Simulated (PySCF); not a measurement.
Compound: C₂H₇F₃Ge₂.
Structure used (PBE0-D3(BJ)/def2-SVP), in Å, numbered top down from 1:
```
atom  x, y, z in Å
F1     1.2046   -0.9354    1.5210
C2     1.3617   -0.7910    0.1967
F3     1.5074   -2.0224   -0.3139
F4     2.5292   -0.1580    0.0091
C5     0.2109   -0.0505   -0.4236
Ge6   -1.5047   -1.0152   -0.2369
Ge7    0.0694    1.8129    0.2238
H8     0.4191    0.0086   -1.5042
H9    -1.9218   -1.0614    1.2406
H10   -2.5491   -0.2253   -1.0435
H11   -1.3752   -2.4378   -0.8008
H12   -0.2755    1.8209    1.7206
H13    1.3854    2.5646   -0.0246
H14   -1.0687    2.4752   -0.5712
```

Lines to be assigned: C 1s: 290.82 (area 1), 298.03 (area 1) eV; F 1s: 693.73 eV.

Theory: delta-SCF UKS SCAN, pcX-2 on the ionised atom, pcseg-1 elsewhere, spin-free X2C in PySCF 2.14.0. Isolated species at its PBE0-D3(BJ)/def2-SVP geometry, gas phase.

(1) Which carbon gives which C 1s line?

Answers

(1) 290.82 eV: C5 (sp3 carbon bound to germanium); 298.03 eV: C2 (CF3 carbon). Lowest listed C 1s: C5, bonded to C, H and 2 Ge. Highest, 7.21 eV above it: C2, bonded to 3 F and C.

Bonded neighbours of each site: F1/F3/F4: C; C2: 3 F and C; C5: C, H and 2 Ge.

**Question.** Which photon wavelength matches the C 1s of C5 threshold?

**Answer.** λ = hc/E = 12398.42 eV Å / 290.82 eV = 42.633 Å.

Topologically equivalent atoms share the value of their first member; where this conformer doesn't relate them by symmetry, their own values could differ. No level of germanium is listed.

The PySCF run behind this (14 atoms in its input) took 97 s of wall time on one thread of Arm Neoverse N1, with a peak memory of 0.72 GiB. The host was shared, so the time is rough.
